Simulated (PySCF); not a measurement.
# Substituent effects on chemical shifts

Parent skeleton `[CH3:1][O:2][CH:3]([CH3:4])[SiH2:5][Cl:6]`; one hydrogen on atom 5 is replaced by X. Hydrogens on one atom are averaged.

All values are calculated (PySCF 2.14.0 with density-fitted response routines): GFN2-xTB structure, PBE0/pcSseg-1 with gauge-including orbitals. Gas phase, single conformer, equivalent nuclei averaged, non-relativistic Hamiltonian.

δ = σ(ref) − σ, references computed at the same level: $^{13}$C, $^{29}$Si, $^{1}$H vs TMS; $^{17}$O against H2O; $^{35}$Cl against HCl.

Known members:
| X | C1 | O2 | C3 | C4 | Si5 | Cl6 | H(C1) | H(C3) | H(C4) |
| --- | --- | --- | --- | --- | --- | --- | --- | --- | --- |
| vinyl | 59.7 | 26.2 | 76.6 | 14.5 | -6.1 | -60.9 | 3.50 | 3.22 | 1.31 |
| ethynyl | 59.7 | 29.4 | 77.9 | 16.7 | -15.1 | -7.7 | 3.50 | 3.25 | 1.45 |
| CH2OCH3 | 59.8 | 22.8 | 75.7 | 15.7 | -4.6 | -56.3 | 3.45 | 3.14 | 1.38 |

Four more derivatives gave (δ, ppm):
| compound | C1 | O2 | C3 | C4 | Si5 | Cl6 | H(C1) | H(C3) | H(C4) |
| --- | --- | --- | --- | --- | --- | --- | --- | --- | --- |
| 1 | 59.9 | 24.4 | 77.1 | 14.2 | -23.4 | -49.5 | 3.58 | 3.41 | 1.49 |
| 2 | 59.8 | 23.2 | 76.0 | 14.5 | 8.3 | -45.9 | 3.54 | 3.08 | 1.37 |
| 3 | 59.4 | 24.7 | 76.9 | 12.8 | -25.6 | -41.5 | 3.49 | 3.15 | 1.42 |
| 4 | 59.5 | 18.7 | 74.4 | 12.8 | -13.3 | -6.0 | 3.47 | 3.08 | 1.33 |

Task: Their substituents are COOCH3, OC2H5, allyl, propynyl. Which is which?

Result: 1: X = COOCH3 (COC(=O)[Si@@H](Cl)[C@@H](C)OC); 2: X = allyl (C=CC[Si@@H](Cl)[C@H](C)OC); 3: X = propynyl (CC#C[Si@@H](Cl)[C@H](C)OC); 4: X = OC2H5 (CCO[Si@@H](Cl)[C@H](C)OC).

Experimental scales use liquid or dissolved standards, which lie at an offset from isolated H2O (liquid H2O: subtract about 36 ppm).

Time and hardware: 7 timed runs behind this (PBE0/pcSseg-1 NMR shielding; inputs of 17 to 22 atoms) took 33 to 90 s of wall time each (median 52 s), on one thread of Arm Neoverse V1 or Arm Neoverse V2. The hosts were shared with other jobs.
